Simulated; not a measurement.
A set of 12 reactions (substitution), with CCSD(T)/CBS values in kJ/mol:

```tsv
reaction	ΔE
`N=C(S)CO` + `O[SiH2]O` → `OCO[SiH2]O` + `N=CS`	38.2
`CC[Si]F` + `[SiH3]BN[SiH3]` → `CN([SiH3])B[SiH3]` + `C[Si]F`	19.3
`CO[SiH](N)F` + `[SH][Cd][Cl]` → `C[S][Cd][Cl]` + `N[SiH](O)F`	-33.2
`[CH3][SnH]1[CH2][O]1` + `NBN` → `CNBN` + `[CH2]1[O][SnH2]1`	74.8
`CC1=CC(C(F)(F)F)=[O+][Ti-]([F])([Cl])([Cl])[O]1` + `[OH][Ti]([OH])([OH])[Cl]` → `CC1=CC(C(F)(F)F)=[O+][Ti-]([OH])([OH])([Cl])[O]1` + `[OH][Ti]([F])([Cl])[Cl]`	-14.4
`CCB(N)N` + `NB(F)S` → `CSB(N)F` + `CB(N)N`	-0.8
`C=C[SiH](Cl)C=C` + `B[NH][GeH3]` → `B[N]([GeH3])C=C` + `C=C[SiH2]Cl`	44.5
`F[CH]([GeH3])Br` + `C=N` → `C=N[CH](F)[GeH3]` + HBr	-14.5
`CC#CC=O` + `[AlH2][NH][SiH3]` → `O=C[N]([AlH2])[SiH3]` + `C#CC`	-37.2
`CCCOC` + HI → `CCCI` + CH₃OH	-34.2
`N=C(Br)CO` + `CC(O)F` → `CC(F)OCO` + `N=CBr`	48.7
`CCB(N)N` + `C[NH][Hf]([F])([F])[F]` → `CC[N](C)[Hf]([F])([F])[F]` + `NBN`	45.8
```

Program: an electronic-structure code. Geometries: PBE0-D4/def2-TZVP. ΔE: electronic, gas phase. CCSD(T)/CBS is the MP2 limit (def2-TZVPP, def2-QZVPP) plus CCSD(T) − MP2 in def2-TZVPP, frozen cores. This one scheme is used for every species. DFT in def2-TZVPP. B3LYP here is the variant with VWN-RPA as its local correlation; programs differ in this. Elements past krypton have def2 core potentials. For Br, Cd, Ge, Hf, I, Sn, Ti outer-core shells are correlated without core-valence functions, which leaves a few kJ/mol of doubt a bond. Scalar relativity is left out up to krypton. Each species was taken in one conformer, which may not be the lowest.

Question: Give the mean, mean absolute and largest difference (level minus CCSD(T)/CBS, kJ/mol) for: PBE-D4, r2SCAN-D4, ωB97X-V, ωB97M-V, B2PLYP, PBE, r2SCAN, B3LYP, HF/def2-TZVPP, MP2/def2-TZVPP, SCS-MP2/def2-TZVPP, MP2/def2-QZVPP, SCS-MP2/def2-QZVPP, MP2/CBS(def2). (An estimate is asked.)

Answer: The calculation gave: 
| level | mean | mean absolute | largest |
| --- | --- | --- | --- |
| PBE-D4 | -1.2 | 4.1 | -13.4 |
| r2SCAN-D4 | -0.3 | 3.5 | 11.1 |
| ωB97X-V | -1.1 | 5.0 | 15.1 |
| ωB97M-V | -0.4 | 4.0 | 11.9 |
| B2PLYP | -0.3 | 3.6 | -9.5 |
| PBE | -0.4 | 4.3 | -13.9 |
| r2SCAN | -0.1 | 3.7 | 11.0 |
| B3LYP | 0.1 | 6.2 | -15.9 |
| HF/def2-TZVPP | 0.8 | 10.5 | 22.2 |
| MP2/def2-TZVPP | -0.5 | 2.3 | -4.5 |
| SCS-MP2/def2-TZVPP | -0.7 | 2.5 | -4.6 |
| MP2/def2-QZVPP | -0.1 | 3.1 | -6.7 |
| SCS-MP2/def2-QZVPP | -0.2 | 1.2 | 3.5 |
| MP2/CBS(def2) | 0.2 | 3.9 | -10.4 |

The largest T1 diagnostic in the set is 0.024, for `[OH][Ti]([F])([Cl])[Cl]` (customary mark 0.02).

CCSD(T)/CBS is a level of theory with its own doubt, and the functionals carry their triple-zeta basis error, so these figures describe this set and don't rank the functionals.

Wall times of runs on species here (2 to 20 atoms): PBE-D4/def2-TZVPP single point (46 runs), 0.4 to 11 s each on 2 to 11 threads, plus one NVIDIA H100 GPU for 6 of the runs; wB97X-V/def2-TZVPP single point (46 runs), 0.9 to 18 s each on 2 to 11 threads, plus one NVIDIA H100 GPU for 6 of the runs; MP2/def2-QZVPP single point (36 runs), 4.4 to 53 s each on 2 to 11 threads, plus one NVIDIA H100 GPU for 6 of the runs; PBE0-D4/def2-TZVP vibrational analysis (29 runs), 3.5 s to 3.9 min each on 2 to 4 threads, plus one NVIDIA H100 GPU for one of the runs. They ran on various AMD EPYC, Arm Neoverse and Intel Xeon processors (where recorded). Some hosts and some GPUs were shared with other jobs. The program was a development build.
